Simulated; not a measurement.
The gradient vanishes at this geometry of IrH3 (point group C2v).

```xyz
4

Ir    -0.0198    -0.0360     0.0006
H      1.6580     0.0332    -0.0231
H     -0.7841     1.4605    -0.0045
H     -0.8543    -1.4576     0.0269
```
Charge 0, spin multiplicity 5.

Task: Is this stationary point a minimum or a saddle point for CAM-B3LYP/def2-TZVP with def2 ECPs, unrestricted as run? Give the evidence from the Hessian.

Result: Minimum. Harmonic wavenumbers (cm⁻¹): 298, 501, 701, 1719, 1858, 1981. At this level the state lies 80.0 kcal/mol above the end found at multiplicity 1. At this point <S²> = 6.00. Spin–orbit coupling is left out, which matters for heavy atoms.
